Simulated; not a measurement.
Task: Fr I, configuration [Rn] 6d0.5 7s0.5 (fractional occupations, a model configuration). Calculated with a radial shooting solver on a logarithmic mesh with Libxc functionals: scalar-relativistic Kohn-Sham, PBEsol, spin-polarised, spherical densities, finite nucleus; open shells are filled with parallel spins first (spin-orbit coupling, left out, can overturn this in heavy ions); Fermi nuclear charge, rms radius 5.6951 fm. Some entries of the table are withheld. Estimate them.

orbital  occ.  eigenvalue (eV)  <r> (bohr)  <1/r> (bohr^-1)
1s up       1        -101275.5     0.01481            111.3
1s down     1        -101275.5     0.01481            111.3
2s up       1        -18529.98     0.06224            26.20
2s down     1        -18529.98     0.06224            26.20
2p up       3        -15673.82     0.05720            22.50
2p down     3        -15673.82     0.05720            22.50
3s up       1        -4571.045      0.1605            9.694
3s down     1        -4571.044      0.1605            9.694
3p up       3        -3765.657      0.1635            8.637
3p down     3        -3765.656      0.1635            8.637
3d up       5        -3003.960      0.1484            8.064
3d down     5        -3003.959      0.1484            8.064
4s up       1        -1105.623      0.3503            4.207
4s down     1        -1105.621      0.3503            4.207
4p up       3        -841.8585      0.3752            3.747
4p down     3        -841.8567      0.3752            3.747
4d up       5        -555.4601      0.3915            3.380
4d down     5        -555.4580      0.3915            3.380
4f up       7        -244.4913      0.3972            3.019
4f down     7        -244.4889      0.3972            3.019
5s up       1        -221.7693      0.7499            1.842
5s down     1        -221.7638      0.7499            1.842
5p up       3        -143.7530      0.8475            1.589
5p down     3        -143.7466      0.8475            1.589
5d up       5         -57.8547       1.034            1.272
5d down     5         -57.8467       1.034            1.272
6s up       1         -28.7178       1.763           0.7375
6s down     1         -28.6860       1.761           0.7384
6p up       3         -12.5139         (1)           0.5653
6p down     3         -12.4019         (2)           0.5687
7s up     0.5          -2.4944       5.427           0.2294
6d up     0.5          -0.5090       6.787           0.2013

Result: 
(1) 6p up <r> (bohr): 2.264
(2) 6p down <r> (bohr): 2.248

The run behind this took 0.48 s on one thread (processor not recorded).
